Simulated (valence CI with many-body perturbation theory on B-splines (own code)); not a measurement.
Th7+: what the settings do

Calculated by valence CI with perturbative core correlation (CI+MBPT): five valence electrons over a frozen Dirac-Fock core [Xe] 4f14 5d10, radial functions for each j: 6 s, 6 p, 5 d, 3 f, 1 g, with the one-electron correlation potential Σ1, the two-electron term Σ2, the three-electron term Σ3, Breit, model QED; selected CI, second order for the rest, scaled by the run's own slope (own B-spline code, finite nucleus).

No measured spectrum was set against this ion. As an estimate, levels hold to about 250 cm⁻¹ or 0.2 % of their energy and the worst to 1 %, as in measured heavy ions of charge 2 to 7; those with d or f electrons hold less well. Among the levels kept, up to 640 cm⁻¹ of a level comes from second order outside the variational space, and about a tenth of that is noise between levels of different J, which matters for small intervals.

The reference run has the lowest level (6s^2 6p1/2^2 6p3/2) J=3/2 and an ionisation energy of 95.9592 eV. Its largest variational space holds 9999 state functions.

Levels are named by their leading jj configuration (3d3/2^4 stands for four electrons in 3d with j = 3/2), which in mixed levels can hold well under half, so a name can repeat and another be missing. Letters in brackets count levels of one name in rising energy.

Changed runs:
A. correlating orbitals by l 3 3 3 2 1 → 6 4 5 3 3; cutoff of virtual states (hartree) 16200 → 240
B. Breit term on → off; QED terms on → off; averaging of valence orbitals over low configurations on → off
C. shift of the energy in Σ1 (hartree) 0 → 1.6
D. Davidson iteration limit 60 → 3 (bad on purpose)

Excitation energies of the reference run in cm⁻¹, and shifts in cm⁻¹:

```tsv
Level	Reference	A	B	C	D
(6s^2 6p1/2 6p3/2^2) J=3/2	67474	-17	+764	+1290	+0.2
(6s^2 6p1/2 6p3/2^2) J=5/2	75895	-42	+784	+1296	+0.4
(6s^2 6p1/2 6p3/2^2) J=1/2	89677	-90	+737	+1314	-0.4
(5f5/2 6s^2 6p1/2^2) J=5/2	115794	-219	+1562	+601	+0.1
(5f7/2 6s^2 6p1/2^2) J=7/2	124182	-258	+1786	+600	-0.1
(6s^2 6p3/2^3) J=3/2	158068	-108	+1547	+2602	-0.4
(5f5/2 6s^2 6p1/2 6p3/2) J=7/2 [a]	179515	-246	+2359	+1864	+0.3
(5f5/2 6s^2 6p1/2 6p3/2) J=5/2 [a]	180947	-242	+2351	+1856	-0.2
(5f5/2 6s^2 6p1/2 6p3/2) J=3/2 [a]	185654	-253	+2347	+1867	-0.2
(5f7/2 6s^2 6p1/2 6p3/2) J=9/2 [a]	187049	-280	+2471	+1881	+0.1
(5f7/2 6s^2 6p1/2 6p3/2) J=7/2 [a]	187455	-265	+2506	+1876	+0.3
(5f7/2 6s^2 6p1/2 6p3/2) J=9/2 [b]	189561	-269	+2461	+1870	+0.1
Ionisation energy (eV)	95.9592	-0.0035	+0.0469	+0.0291	-2.9e-05
```

Run D: The Davidson iterations stopped at their limit.

Time and hardware: 5 timed runs behind this (1 unconverged or failed) lasted 1.8 to 1.9 min of wall time each (median 1.8 min), on one thread of Intel Xeon Platinum 8375C (Ice Lake). The hosts were shared with other jobs.
